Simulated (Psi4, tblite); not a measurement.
Interaction energy of H3N ··· C5H5N (SMILES N and c1ccncc1), singlet. Monomers: optimised at B3LYP-D3(BJ) (def2-TZVP), held rigid. Orientation: lowest of the rigid-body minima from ten starts at GFN2-xTB. Only R, the distance of the centres of mass, is varied, so the lowest point isn't the relaxed dimer. The table gives interaction energies.

| R / Å | A | B | C |
|---|---|---|---|
| 3.83 | 12.66 | 14.49 | 6.84 |
| 4.02 | 3.66 | 4.98 | 0.13 |
| 4.26 | -1.25 | -0.38 | -2.61 |
| 4.45 | -2.64 | -2.01 | -2.96 |
| 4.64 | -3.00 | -2.54 | -2.78 |
| 4.87 | -2.83 | -2.52 | -2.37 |
| 5.13 | -2.37 | -2.16 | -1.91 |
| 5.42 | -1.85 | -1.71 | -1.49 |
| 5.96 | -1.13 | -1.06 | -0.95 |
| 6.64 | -0.63 | -0.60 | -0.56 |
| 7.64 | -0.31 | -0.30 | -0.29 |
| 8.98 | -0.15 | -0.14 | -0.15 |

Energies in kcal/mol.

### Question
Match the curves with the methods GFN2-xTB run with tblite; Psi4 with DF-MP2/aug-cc-pVDZ, frozen core, counterpoise-corrected; DF-SCS-MP2/aug-cc-pVDZ, frozen core, counterpoise-corrected run with Psi4 1.11.

### Answer
A is MP2/aug-cc-pVDZ; B is SCS-MP2/aug-cc-pVDZ; C is GFN2-xTB.
